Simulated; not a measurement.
The numbers below are computed, except where a source is named.
Problem. All-electron atom: Fr I in [Rn] 7s1. Level of theory: Dirac Kohn-Sham, LDA (Slater exchange, Perdew-Wang correlation), spin-unpolarised, spherical densities, finite nucleus; Fermi nuclear charge, rms radius 5.6951 fm (a radial shooting solver on a logarithmic mesh with Libxc functionals). Some entries of the table are withheld. Estimate them.

orbital  occ.  eigenvalue (hartree)  <1/r> (bohr^-1)  <r^2> (bohr^2)
1s1/2       2             -3712.575            111.2       0.0003062
2s1/2       2             -678.6132            27.80        0.004551
2p1/2       2             -653.7972            27.78        0.003167
2p3/2       4             -547.0141            21.36        0.004339
3s1/2       2             -167.3498            10.16         0.02944
3p1/2       2             -155.9560            10.08         0.02657
3p3/2       4             -131.7316            8.394         0.03279
3d3/2       4             -113.0716            8.299         0.02478
3d5/2       6             -108.0186            7.939         0.02646
4s1/2       2             -40.44133            4.344          0.1387
4p1/2       2             -35.38166            4.238          0.1393
4p3/2       4             -29.24392            3.652          0.1687
4d3/2       4             -21.01339            3.466          0.1712
4d5/2       6             -19.87095            3.340          0.1809
4f5/2       6              -9.09893              (1)          0.1840
4f7/2       8              -8.81874              (2)          0.1892
5s1/2       2              -8.10852            1.877             (3)
5p1/2       2                   (4)            1.763          0.6994
5p3/2       4                   (5)            1.547          0.8551
5d3/2       4              -2.21685            1.301           1.182
5d5/2       6              -2.03338            1.254           1.260
6s1/2       2              -1.04571           0.7442           3.490
6p1/2       2                   (6)           0.6335           4.777
6p3/2       4                   (7)           0.5439           6.323
7s1/2       1              -0.08576           0.2311           33.13

Solution. 
(1) 4f5/2 <1/r> (bohr^-1): 3.044
(2) 4f7/2 <1/r> (bohr^-1): 2.996
(3) 5s1/2 <r^2> (bohr^2): 0.6301
(4) 5p1/2 eigenvalue (hartree): -6.24177
(5) 5p3/2 eigenvalue (hartree): -4.91687
(6) 6p1/2 eigenvalue (hartree): -0.57887
(7) 6p3/2 eigenvalue (hartree): -0.40908

Timing: the calculation behind this took 0.19 s on one thread (processor not recorded).
